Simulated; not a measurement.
Reactions of C2H6O2SSi (`O=COC[SiH2]S`).

Calculated with an electronic-structure code (gas phase, PBE0-D4/def2-TZVP geometries, no zero-point term in ΔE). CCSD(T)/CBS adds triple-zeta CCSD(T) − MP2 to the extrapolated MP2 energy (def2 sets, frozen cores). This one scheme is used for every species, atoms too. Functionals use def2-TZVPP. No spin–orbit coupling; open shells (•) take unrestricted orbitals. Spin–orbit coupling would lower the free atoms: a little for C, O, S, Si. Elements past krypton have def2 core potentials. For Te outer-core shells are correlated without core-valence functions, so the limit isn't a true one: a few kJ/mol of doubt a bond, and 10 to 20 or more in all where bonds break to atoms. One conformer a species, not always the lowest.

```json
{"reaction": "`O=COC[SiH2]S` → 2 C• + 6 H• + 2 O• + S• + Si•", "ωB97X-V (kJ/mol)": "4520", "ωB97M-V (kJ/mol)": "4516", "CCSD(T)/CBS(def2) (kJ/mol)": "4495"}
{"reaction": "`O=COC[SiH2]S` + `CO[SiH](O)F` → `O[SiH](F)[SiH2]S` + `COCOC=O`", "ωB97X-V (kJ/mol)": "151", "ωB97M-V (kJ/mol)": "161", "CCSD(T)/CBS(def2) (kJ/mol)": "162"}
{"reaction": "`O=COC[SiH2]S` + NH₃ → `NC[SiH2]S` + `O=CO`", "ωB97X-V (kJ/mol)": "-9", "ωB97M-V (kJ/mol)": "-10", "CCSD(T)/CBS(def2) (kJ/mol)": "-8"}
{"reaction": "`O=COC[SiH2]S` → `O/C([SiH3])=C(\\O)S`", "ωB97X-V (kJ/mol)": "155", "ωB97M-V (kJ/mol)": "148", "CCSD(T)/CBS(def2) (kJ/mol)": "143"}
{"reaction": "`O=COC[SiH2]S` + H₂ → `O=COC[SiH3]` + H₂S", "ωB97X-V (kJ/mol)": "34", "ωB97M-V (kJ/mol)": "36", "CCSD(T)/CBS(def2) (kJ/mol)": "38"}
{"reaction": "`O=COC[SiH2]S` + `[SiH3][TeH]` → `O=C[Te][SiH3]` + `OC[SiH2]S`", "ωB97X-V (kJ/mol)": "59", "ωB97M-V (kJ/mol)": "54", "CCSD(T)/CBS(def2) (kJ/mol)": "43"}
{"reaction": "`O=COC[SiH2]S` + `O[SiH2]O` → `O[SiH2]O[SiH2]S` + `COC=O`", "ωB97X-V (kJ/mol)": "-138", "ωB97M-V (kJ/mol)": "-137", "CCSD(T)/CBS(def2) (kJ/mol)": "-138"}
{"reaction": "`O=COC[SiH2]S` → `O=COCS` + `[SiH2]`", "ωB97X-V (kJ/mol)": "332", "ωB97M-V (kJ/mol)": "320", "CCSD(T)/CBS(def2) (kJ/mol)": "326"}
{"reaction": "`O=COC[SiH2]S` + `O[SiH](F)F` → `F[SiH](F)O[SiH2]S` + `COC=O`", "ωB97X-V (kJ/mol)": "-131", "ωB97M-V (kJ/mol)": "-130", "CCSD(T)/CBS(def2) (kJ/mol)": "-132"}
{"reaction": "`O=COC[SiH2]S` + H–F → `O=COCF` + `[SiH3]S`", "ωB97X-V (kJ/mol)": "36", "ωB97M-V (kJ/mol)": "42", "CCSD(T)/CBS(def2) (kJ/mol)": "53"}
```

Largest T1 diagnostic: 0.016, for `O=CO`.

Wall times of runs on species here (2 to 12 atoms): PBE0-D4/def2-TZVPP single point (24 runs), 0.05 to 4.9 s each on 2 to 4 threads, plus one NVIDIA H100 GPU for 2 of the runs; B97M-V/def2-TZVPP single point (16 runs), 0.15 to 14 s each on 2 to 4 threads; PBE0-D4/def2-TZVP relaxation (24 runs), 0.15 to 76 s each on 2 to 4 threads, plus one NVIDIA H100 GPU for 3 of the runs; PBE0-D4/def2-TZVP vibrational analysis (16 runs), 0.15 s to 5.7 min each on 2 to 4 threads. They ran on various AMD EPYC, Arm Neoverse and Intel Xeon processors (where recorded). Some hosts and some GPUs were shared, and the program was a development build.
